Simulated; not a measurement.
Born–Oppenheimer molecular dynamics of C2H10MgOSi (15 atoms, charge 0, multiplicity 1). It starts from a rough guess of a transition structure, not a stationary point.

Method: UKS PBE0-D4/STO-3G.

| Item | Value |
| --- | --- |
| ensemble | NVE (velocity Verlet) |
| time step | 0.5 fs |
| steps asked | 150 |
| starting velocities drawn for | 600 K |
| seed | 568082 |

Frames 0.5 fs apart, positions in Å, forces in eV/Å.

Velocities at 5 fs (Å/ps):

```
Mg 4.75 3.85 6.72
O -15.68 4.94 5.31
C -0.27 -5.32 -0.02
C 6.51 -2.36 -4.02
H 62.69 -35.83 -64.66
Si -1.93 -2.08 -6.81
H 17.54 19.60 -1.34
H -4.71 18.87 -10.65
H -2.45 5.61 33.75
H 27.73 -2.53 -9.19
H -30.97 0.35 -13.56
H 2.84 -13.16 10.66
H 20.48 0.99 33.15
H 15.84 -17.42 -25.34
H 4.76 1.77 38.87
```

```xyz
15
Properties=species:S:1:pos:R:3:forces:R:3 time_fs=5 energy_less_start_eV=-0.440 T=860
Mg -1.034 -0.266 -0.551 0.39 1.29 1.12
O 1.314 -0.388 -0.651 -2.76 -0.22 0.70
C 2.702 -0.492 -0.772 4.33 -0.15 -0.57
C -2.986 -0.059 -1.403 1.66 -0.77 0.23
H 1.174 -0.166 0.361 -0.58 0.34 0.04
Si 0.021 0.533 2.012 -0.94 -0.72 -3.17
H 3.236 0.512 -0.669 -0.65 -0.78 -0.26
H 3.230 -1.139 0.000 -0.99 0.38 -0.27
H 3.080 -0.945 -1.741 -1.04 0.60 0.53
H -3.607 -0.377 -0.538 -0.21 0.79 -0.52
H -3.285 0.936 -1.812 0.28 -0.46 1.06
H -3.285 -0.744 -2.222 0.59 -0.08 0.37
H -0.688 1.733 2.316 -0.30 0.70 -0.03
H 1.255 0.798 2.673 0.93 0.18 -0.10
H -0.527 -0.296 2.997 -0.71 -1.09 0.87
15
Properties=species:S:1:pos:R:3:forces:R:3 time_fs=5.5 energy_less_start_eV=-0.437 T=857
Mg -1.032 -0.264 -0.547 0.35 1.35 1.20
O 1.306 -0.385 -0.648 -2.00 -0.60 -0.90
C 2.702 -0.495 -0.772 4.02 0.72 -0.41
C -2.982 -0.061 -1.405 1.73 -0.44 -0.02
H 1.204 -0.184 0.329 -0.90 0.69 1.71
Si 0.020 0.532 2.009 -1.20 -0.95 -2.80
H 3.244 0.521 -0.670 -0.92 -1.16 -0.30
H 3.227 -1.129 -0.006 -0.88 0.13 0.05
H 3.078 -0.941 -1.724 -0.88 0.35 -0.04
H -3.593 -0.378 -0.543 -0.40 0.70 -0.25
H -3.300 0.935 -1.818 0.41 -0.68 1.13
H -3.283 -0.751 -2.216 0.58 -0.11 0.29
H -0.678 1.735 2.332 -0.28 0.70 -0.04
H 1.264 0.789 2.661 0.89 0.15 -0.17
H -0.526 -0.297 3.018 -0.52 -0.84 0.55
15
Properties=species:S:1:pos:R:3:forces:R:3 time_fs=6 energy_less_start_eV=-0.354 T=809
Mg -1.029 -0.262 -0.544 0.32 1.39 1.26
O 1.298 -0.383 -0.646 -1.30 -0.99 -2.77
C 2.704 -0.497 -0.772 3.47 1.56 -0.23
C -2.979 -0.062 -1.407 1.82 -0.16 -0.23
H 1.233 -0.199 0.300 -1.16 1.06 3.66
Si 0.019 0.531 2.005 -1.43 -1.13 -2.33
H 3.250 0.527 -0.671 -1.11 -1.42 -0.32
H 3.221 -1.119 -0.012 -0.71 -0.15 0.41
H 3.073 -0.937 -1.706 -0.66 0.05 -0.71
H -3.580 -0.376 -0.549 -0.60 0.58 0.04
H -3.314 0.933 -1.821 0.53 -0.83 1.16
H -3.280 -0.758 -2.209 0.57 -0.15 0.19
H -0.668 1.738 2.349 -0.23 0.64 -0.07
H 1.275 0.781 2.647 0.79 0.11 -0.26
H -0.525 -0.299 3.040 -0.31 -0.56 0.18
15
Properties=species:S:1:pos:R:3:forces:R:3 time_fs=6.5 energy_less_start_eV=-0.233 T=740
Mg -1.027 -0.259 -0.540 0.31 1.43 1.29
O 1.289 -0.381 -0.644 -0.74 -1.29 -4.38
C 2.705 -0.499 -0.772 2.76 2.32 -0.06
C -2.974 -0.063 -1.409 1.92 0.05 -0.36
H 1.259 -0.213 0.281 -1.32 1.34 5.38
Si 0.018 0.530 2.001 -1.61 -1.26 -1.81
H 3.253 0.530 -0.674 -1.21 -1.56 -0.32
H 3.214 -1.109 -0.016 -0.50 -0.46 0.79
H 3.067 -0.932 -1.691 -0.39 -0.28 -1.40
H -3.569 -0.374 -0.554 -0.77 0.46 0.32
H -3.327 0.929 -1.821 0.63 -0.90 1.13
H -3.275 -0.765 -2.202 0.55 -0.19 0.08
H -0.660 1.742 2.365 -0.16 0.54 -0.12
H 1.288 0.773 2.634 0.64 0.07 -0.36
H -0.526 -0.303 3.062 -0.11 -0.28 -0.19
15
Properties=species:S:1:pos:R:3:forces:R:3 time_fs=7 energy_less_start_eV=-0.155 T=696
Mg -1.024 -0.257 -0.536 0.31 1.45 1.30
O 1.280 -0.379 -0.642 -0.33 -1.39 -5.07
C 2.708 -0.501 -0.772 1.98 2.92 0.08
C -2.970 -0.065 -1.411 2.01 0.18 -0.39
H 1.281 -0.223 0.274 -1.37 1.44 6.17
Si 0.017 0.529 1.997 -1.73 -1.32 -1.26
H 3.254 0.529 -0.677 -1.23 -1.56 -0.31
H 3.205 -1.100 -0.019 -0.28 -0.75 1.14
H 3.060 -0.928 -1.678 -0.12 -0.60 -2.04
H -3.560 -0.370 -0.559 -0.90 0.34 0.56
H -3.339 0.923 -1.818 0.70 -0.88 1.05
H -3.268 -0.773 -2.195 0.52 -0.23 -0.03
H -0.652 1.748 2.381 -0.07 0.41 -0.19
H 1.302 0.765 2.619 0.45 0.02 -0.45
H -0.526 -0.307 3.084 0.08 -0.03 -0.55
15
Properties=species:S:1:pos:R:3:forces:R:3 time_fs=7.5 energy_less_start_eV=-0.181 T=711
Mg -1.022 -0.255 -0.533 0.30 1.46 1.30
O 1.272 -0.377 -0.641 0.02 -1.26 -4.48
C 2.710 -0.502 -0.773 1.20 3.26 0.13
C -2.965 -0.066 -1.413 2.07 0.20 -0.31
H 1.300 -0.229 0.283 -1.42 1.31 5.65
Si 0.015 0.527 1.993 -1.79 -1.32 -0.73
H 3.251 0.524 -0.681 -1.16 -1.43 -0.29
H 3.196 -1.093 -0.019 -0.08 -0.99 1.41
H 3.053 -0.926 -1.671 0.10 -0.85 -2.50
H -3.553 -0.365 -0.563 -0.97 0.23 0.72
H -3.349 0.915 -1.813 0.74 -0.77 0.92
H -3.261 -0.781 -2.188 0.49 -0.26 -0.13
H -0.643 1.755 2.396 0.02 0.25 -0.27
H 1.318 0.758 2.603 0.25 -0.02 -0.54
H -0.527 -0.312 3.104 0.24 0.18 -0.88
15
Properties=species:S:1:pos:R:3:forces:R:3 time_fs=8 energy_less_start_eV=-0.294 T=775
Mg -1.019 -0.252 -0.529 0.29 1.46 1.28
O 1.263 -0.375 -0.641 0.40 -0.99 -2.85
C 2.713 -0.503 -0.773 0.51 3.26 0.06
C -2.960 -0.067 -1.415 2.09 0.10 -0.09
H 1.316 -0.233 0.304 -1.53 1.04 4.07
Si 0.013 0.525 1.988 -1.81 -1.27 -0.23
H 3.245 0.516 -0.686 -1.01 -1.16 -0.25
H 3.187 -1.088 -0.015 0.07 -1.14 1.53
H 3.046 -0.926 -1.669 0.23 -0.99 -2.69
H -3.548 -0.360 -0.565 -0.96 0.14 0.78
H -3.357 0.905 -1.806 0.74 -0.57 0.74
H -3.252 -0.790 -2.182 0.45 -0.27 -0.22
H -0.635 1.762 2.411 0.12 0.09 -0.35
H 1.334 0.750 2.586 0.03 -0.06 -0.62
H -0.527 -0.316 3.122 0.37 0.36 -1.16
15
Properties=species:S:1:pos:R:3:forces:R:3 time_fs=8.5 energy_less_start_eV=-0.427 T=852
Mg -1.016 -0.249 -0.524 0.29 1.46 1.25
O 1.254 -0.374 -0.642 0.83 -0.68 -0.82
C 2.716 -0.503 -0.773 -0.08 2.86 -0.14
C -2.954 -0.069 -1.418 2.07 -0.11 0.24
H 1.329 -0.234 0.336 -1.71 0.74 2.04
Si 0.012 0.524 1.984 -1.78 -1.18 0.21
H 3.238 0.505 -0.691 -0.78 -0.75 -0.20
H 3.178 -1.087 -0.008 0.14 -1.17 1.49
H 3.039 -0.928 -1.674 0.26 -0.99 -2.54
H -3.545 -0.354 -0.565 -0.88 0.07 0.74
H -3.363 0.894 -1.796 0.71 -0.31 0.51
H -3.243 -0.800 -2.175 0.41 -0.26 -0.28
H -0.627 1.770 2.425 0.21 -0.08 -0.44
H 1.351 0.742 2.567 -0.18 -0.10 -0.67
H -0.526 -0.319 3.138 0.48 0.49 -1.38
15
Properties=species:S:1:pos:R:3:forces:R:3 time_fs=9 energy_less_start_eV=-0.520 T=907
Mg -1.014 -0.246 -0.520 0.28 1.45 1.21
O 1.246 -0.372 -0.642 1.26 -0.41 1.04
C 2.720 -0.502 -0.773 -0.57 2.07 -0.46
C -2.948 -0.070 -1.420 2.01 -0.42 0.66
H 1.337 -0.233 0.372 -1.90 0.48 0.14
Si 0.010 0.522 1.980 -1.72 -1.07 0.58
H 3.228 0.492 -0.697 -0.48 -0.21 -0.14
H 3.169 -1.087 0.002 0.14 -1.07 1.27
H 3.033 -0.932 -1.685 0.20 -0.85 -2.08
H -3.545 -0.349 -0.563 -0.72 0.02 0.61
H -3.367 0.881 -1.786 0.65 0.01 0.26
H -3.232 -0.810 -2.170 0.38 -0.23 -0.31
H -0.618 1.778 2.438 0.29 -0.23 -0.53
H 1.367 0.734 2.547 -0.38 -0.12 -0.71
H -0.524 -0.321 3.150 0.56 0.58 -1.55
15
Properties=species:S:1:pos:R:3:forces:R:3 time_fs=9.5 energy_less_start_eV=-0.550 T=925
Mg -1.011 -0.243 -0.516 0.28 1.44 1.16
O 1.237 -0.371 -0.642 1.65 -0.22 2.48
C 2.723 -0.501 -0.773 -1.00 0.96 -0.81
C -2.941 -0.071 -1.422 1.91 -0.79 1.14
H 1.340 -0.231 0.409 -2.05 0.29 -1.37
Si 0.007 0.520 1.975 -1.63 -0.95 0.87
H 3.217 0.479 -0.703 -0.11 0.44 -0.07
H 3.160 -1.091 0.016 0.07 -0.87 0.90
H 3.027 -0.939 -1.701 0.07 -0.61 -1.41
H -3.546 -0.343 -0.560 -0.51 -0.01 0.41
H -3.370 0.869 -1.775 0.56 0.35 -0.01
H -3.220 -0.821 -2.165 0.35 -0.17 -0.31
H -0.608 1.784 2.450 0.35 -0.36 -0.62
H 1.381 0.726 2.526 -0.55 -0.14 -0.72
H -0.521 -0.322 3.159 0.61 0.63 -1.65
15
Properties=species:S:1:pos:R:3:forces:R:3 time_fs=10 energy_less_start_eV=-0.521 T=910
Mg -1.008 -0.240 -0.511 0.29 1.42 1.12
O 1.229 -0.370 -0.642 1.98 -0.08 3.46
C 2.725 -0.500 -0.774 -1.41 -0.32 -1.14
C -2.934 -0.073 -1.424 1.79 -1.17 1.62
H 1.339 -0.229 0.442 -2.13 0.16 -2.44
Si 0.005 0.518 1.971 -1.54 -0.81 1.07
H 3.206 0.467 -0.709 0.27 1.14 -0.01
H 3.152 -1.097 0.032 -0.03 -0.58 0.44
H 3.022 -0.947 -1.721 -0.08 -0.31 -0.63
H -3.548 -0.337 -0.555 -0.27 -0.05 0.16
H -3.372 0.858 -1.764 0.46 0.69 -0.27
H -3.208 -0.832 -2.161 0.32 -0.08 -0.28
H -0.598 1.790 2.460 0.40 -0.47 -0.69
H 1.395 0.717 2.502 -0.69 -0.16 -0.71
H -0.516 -0.321 3.163 0.63 0.64 -1.70
15
Properties=species:S:1:pos:R:3:forces:R:3 time_fs=10.5 energy_less_start_eV=-0.460 T=875
Mg -1.006 -0.236 -0.506 0.30 1.40 1.07
O 1.222 -0.368 -0.642 2.23 0.00 4.05
C 2.728 -0.498 -0.774 -1.80 -1.57 -1.38
C -2.927 -0.075 -1.425 1.64 -1.51 2.06
H 1.333 -0.226 0.470 -2.14 0.07 -3.15
Si 0.003 0.516 1.967 -1.43 -0.68 1.18
H 3.195 0.457 -0.716 0.63 1.77 0.05
H 3.143 -1.104 0.049 -0.13 -0.27 -0.06
H 3.017 -0.955 -1.742 -0.21 -0.01 0.14
H -3.551 -0.332 -0.551 -0.02 -0.09 -0.09
H -3.372 0.848 -1.754 0.38 0.96 -0.50
H -3.195 -0.843 -2.158 0.29 0.02 -0.24
H -0.586 1.795 2.469 0.43 -0.55 -0.75
H 1.407 0.708 2.477 -0.80 -0.16 -0.69
H -0.509 -0.319 3.164 0.63 0.61 -1.69
```

Of the whole run (75 fs, mean temperature of the second half 1524 K): The conserved energy stayed within 0.45 meV per atom of its start (net change 0.3 meV per atom), so the integration is sound. The kinetic energy rose, since the run started high on the potential surface and went downhill. A run of 0.075 ps of so small a system gives no equilibrium averages. The orbitals were unrestricted but ended closed-shell. Limits of this set-up: minimal basis.

Run time: 11 min on 1 thread of Arm Neoverse V2, with other jobs on the host, peak memory 0.16 GiB.
